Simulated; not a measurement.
The gradient vanishes at this geometry of [SiH5]−.

```xyz
6

Si    -0.0231     0.0000     0.0304
H      0.8886     0.0000    -1.1695
H      0.6493     1.0873     0.9425
H     -1.0821     1.0873    -0.3730
H     -1.0821    -1.0873    -0.3730
H      0.6493    -1.0873     0.9425
```
Charge -1, spin multiplicity 1.

### Question
Minimum or saddle, according to frozen-core MP2/def2-TZVPD, restricted?

### Answer
First-order saddle, 426i cm⁻¹. Vibrational wavenumbers (cm⁻¹): 426i, 924, 924, 988, 1120, 1120, 1349, 1448, 1760, 1760, 1929, 2121. The lowest imaginary mode moves mainly H4, H5, H6, H3. Stepping along it and relaxing lowers the energy by 2.60 kcal/mol: the bonds are kept, in a shape that is trigonal bipyramidal (that point against this one: H–Si 1.52/1.61 against 1.51/1.57 Å; sorted bond angles differing by up to 37°), and the point group is then D3h (minimum).
